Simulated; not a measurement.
Reactions of CH7FO2Si2, SMILES `O[SiH2]C[SiH](O)F`.

Isolated molecules relaxed with PBE0-D4/def2-TZVP; ΔE leaves out vibrations. CCSD(T)/CBS is the MP2 limit (def2-TZVPP, def2-QZVPP) plus CCSD(T) − MP2 in def2-TZVPP, frozen cores. This one scheme is used for every species. Functionals use def2-TZVPP. For Ge, Se outer-core shells are correlated without core-valence functions, which leaves a few kJ/mol of doubt a bond. Scalar relativity is left out up to krypton. One conformer a species, not always the lowest.

```tsv
reaction	r2SCAN-D4 (kJ/mol)	CCSD(T)/CBS(def2) (kJ/mol)
`O[SiH2]C[SiH](O)F` + `[SiH3][SeH]` → `O[SiH2][SiH2][SeH]` + `C[SiH](O)F`	21	25
`O[SiH2]C[SiH](O)F` → `CO[SiH2][SiH](O)F`	152	154
`O[SiH2]C[SiH](O)F` + H₂ → `O[SiH](F)C[SiH3]` + H₂O	95	88
`O[SiH2]C[SiH](O)F` + `CN[SiH2]O` → `CN([SiH2]O)[SiH2]O` + `C[SiH](O)F`	-44	-46
`O[SiH2]C[SiH](O)F` + `NBO` → `OBN[SiH2]O` + `C[SiH](O)F`	-28	-31
`O[SiH2]C[SiH](O)F` + CH₃SH → `CS[SiH](O)F` + `C[SiH2]O`	-39	-35
`O[SiH2]C[SiH](O)F` + `[CH3][Ge]([OH])([OH])[Cl]` → `O[SiH2]C[SiH](O)Cl` + `[CH3][Ge]([OH])([OH])[F]`	50	50
`O[SiH2]C[SiH](O)F` + `OBF` → `O[SiH2]OBF` + `C[SiH](O)F`	-80	-82
`O[SiH2]C[SiH](O)F` + `[SiH3]O[SiH3]` → `O[SiH2][SiH2]O[SiH3]` + `C[SiH](O)F`	36	41
`O[SiH2]C[SiH](O)F` + H₂ → `O[SiH2]C[SiH2]O` + H–F	152	143
```

Largest T1 diagnostic: 0.013, for `OBF`.

Wall times of runs on species here (2 to 15 atoms): PBE0-D4/def2-TZVPP single point (24 runs), 0.05 to 12 s each on 2 to 4 threads, plus one NVIDIA H100 GPU for 5 of the runs; PBE0-D4/def2-TZVP vibrational analysis (16 runs), 0.15 s to 4 min each on 2 to 4 threads. They ran on various AMD EPYC, Arm Neoverse and Intel Xeon processors (where recorded). Some hosts and some GPUs were shared with other jobs. The program was a development build.
